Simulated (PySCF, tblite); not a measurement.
Isomers of C3H8F2OSi2, one GFN2-xTB conformer each. Single-point energies are computed at PBE0/pcSseg-1 (PySCF, gas phase, no added dispersion term), electronic only.

| SMILES | GFN2-xTB relative energy (kJ/mol) |
| --- | --- |
| F/C=C(/F)[C@H]([SiH3])O[SiH3] | 4.2 |
| FC(F)O[C@]1([SiH3])C[SiH2]1 | 191.2 |
| CO[SiH2]C([SiH3])=C(F)F | 0.0 |

Conformers: `[F:1]/[CH:2]=[C:3](/[F:4])[C@H:5]([SiH3:6])[O:7][SiH3:8]` with C2–C3–C5–Si6 80°, C3–C5–O7–Si8 -67°; `[F:1][CH:2]([F:3])[O:4][C@:5]1([SiH3:6])[CH2:7][SiH2:8]1` with F1–C2–O4–C5 145°, C2–O4–C5–Si6 67°; `[CH3:1][O:2][SiH2:3][C:4]([SiH3:5])=[C:6]([F:7])[F:8]` with C1–O2–Si3–C4 180°, O2–Si3–C4–Si5 0°.

Question: What does PBE0/pcSseg-1 give for the same structures?

Answer: 
| SMILES | PBE0/pcSseg-1 E (Eh) | PBE0/pcSseg-1 (kJ/mol) | GFN2-xTB (kJ/mol) | point group |
| --- | --- | --- | --- | --- |
| CO[SiH2]C([SiH3])=C(F)F | -972.31445 | 0.0 | 0.0 | near Cs |
| F/C=C(/F)[C@H]([SiH3])O[SiH3] | -972.26897 | 119.4 | 4.2 | C1 |
| FC(F)O[C@]1([SiH3])C[SiH2]1 | -972.25440 | 157.7 | 191.2 | C1 |

Both levels put the same isomer lowest; measured from each level's own lowest isomer, the values differ by up to 115.2 kJ/mol (F/C=C(/F)[C@H]([SiH3])O[SiH3]: 4.2 against 119.4). As drawn, the lowest has an Si–O bond and a C=C bond outside aromatic rings, which the highest lacks; the highest has a three-membered ring, which the lowest lacks.

Question: Which frontier levels, dipoles and rotational constants go with these structures?

Answer: 
```csv
SMILES,"HOMO (eV, PBE0/pcSseg-1)",LUMO (eV),dipole (D),"A, B, C (MHz)"
CO[SiH2]C([SiH3])=C(F)F,-7.81,-0.20,2.29,"2108, 876.4, 630.5"
F/C=C(/F)[C@H]([SiH3])O[SiH3],-7.16,-0.24,0.61,"1389, 1126, 892.1"
FC(F)O[C@]1([SiH3])C[SiH2]1,-7.23,-0.37,3.51,"1903, 1040, 754.6"
```

Question: What happens when harmonic zero-point energies from GFN2-xTB frequencies are added?

Answer: 
```
                       SMILES  ZPE (kJ/mol)  electronic (kJ/mol)  with ZPE (kJ/mol)
      CO[SiH2]C([SiH3])=C(F)F         256.9                  0.0                0.0
F/C=C(/F)[C@H]([SiH3])O[SiH3]         250.1                119.4              112.7
  FC(F)O[C@]1([SiH3])C[SiH2]1         258.0                157.7              158.8
```

The zero-point energies span 7.9 kJ/mol. The order is unchanged.

Wall times with 16 atoms in the input: PBE0/pcSseg-1 NMR shielding in PySCF (3 runs), 50 to 56 s each. They ran on one thread of Arm Neoverse N1. Each time covers all that its run computed. The hosts were shared, so the times are rough.
